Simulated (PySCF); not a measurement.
B3LYP has the VWN-RPA correlation part, as in Gaussian. 

```xyz
18

C     -2.4053    -0.4801     0.0323
C     -2.0622     0.8490     0.3042
C     -0.7901     1.4293     0.3587
C      0.4549     0.8368     0.1575
C      1.7031     1.4854     0.2283
C      2.7125     0.5415    -0.0365
C      2.1363    -0.7191    -0.2799
C      0.7370    -0.5989    -0.1735
C     -0.1899    -1.6250    -0.3455
C     -1.5855    -1.5772    -0.2552
H     -3.4791    -0.6945     0.0468
H     -2.9003     1.5239     0.5002
H     -0.7643     2.4996     0.5919
H      1.8473     2.5422     0.4518
H      3.7825     0.7550    -0.0509
H      2.6693    -1.6406    -0.5125
H      0.2387    -2.6045    -0.5849
H     -2.1050    -2.5231    -0.4329
```

Charge 0, multiplicity 1.

Task: Give the Mulliken and meta-Löwdin atomic charges from B3LYP-D3(BJ)/def2-TZVP // B3LYP-D3(BJ)/def2-SVP in PySCF.

Result: 
```json
[
 {"atom": "C1", "Mulliken (e)": "-0.12", "meta-Löwdin (e)": "-0.08"},
 {"atom": "C2", "Mulliken (e)": "-0.09", "meta-Löwdin (e)": "-0.14"},
 {"atom": "C3", "Mulliken (e)": "-0.15", "meta-Löwdin (e)": "-0.07"},
 {"atom": "C4", "Mulliken (e)": "0.10", "meta-Löwdin (e)": "0.01"},
 {"atom": "C5", "Mulliken (e)": "-0.18", "meta-Löwdin (e)": "-0.18"},
 {"atom": "C6", "Mulliken (e)": "-0.11", "meta-Löwdin (e)": "-0.10"},
 {"atom": "C7", "Mulliken (e)": "-0.18", "meta-Löwdin (e)": "-0.18"},
 {"atom": "C8", "Mulliken (e)": "0.10", "meta-Löwdin (e)": "0.01"},
 {"atom": "C9", "Mulliken (e)": "-0.15", "meta-Löwdin (e)": "-0.07"},
 {"atom": "C10", "Mulliken (e)": "-0.09", "meta-Löwdin (e)": "-0.14"},
 {"atom": "H11", "Mulliken (e)": "0.12", "meta-Löwdin (e)": "0.12"},
 {"atom": "H12", "Mulliken (e)": "0.11", "meta-Löwdin (e)": "0.12"},
 {"atom": "H13", "Mulliken (e)": "0.11", "meta-Löwdin (e)": "0.12"},
 {"atom": "H14", "Mulliken (e)": "0.11", "meta-Löwdin (e)": "0.11"},
 {"atom": "H15", "Mulliken (e)": "0.11", "meta-Löwdin (e)": "0.12"},
 {"atom": "H16", "Mulliken (e)": "0.11", "meta-Löwdin (e)": "0.11"},
 {"atom": "H17", "Mulliken (e)": "0.11", "meta-Löwdin (e)": "0.12"},
 {"atom": "H18", "Mulliken (e)": "0.11", "meta-Löwdin (e)": "0.12"}
]
```
